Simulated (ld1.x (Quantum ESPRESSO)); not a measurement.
# Building the RRKJ potential for H (PBE, scalar-relativistic).

hydrogen (H), norm-conserving RRKJ (Kleinman–Bylander form), made with ld1.x (Quantum ESPRESSO) 7.5 (PBE, scalar-relativistic). Core none, reference 1s1. Waves: 1s (bound): rc 0.90 bohr. Local part: all-electron potential smoothed inside 0.80 bohr (lloc = -1). Core correction: none.

Q: Estimate the cutoffs (Ry, on a coarse ladder) from which the occupation-weighted sum of valence levels, in a spherical-Bessel basis at the reference potential, stays within 10 and 1 mRy of its value at 400 Ry.

A: 30 Ry and 55 Ry.

Q: What does a ghost test show?

A: No extra level below or beside the all-electron valence levels (s, p, d, f tested).

The calculation behind this took 0.17 s of wall time on one thread (processor not recorded).
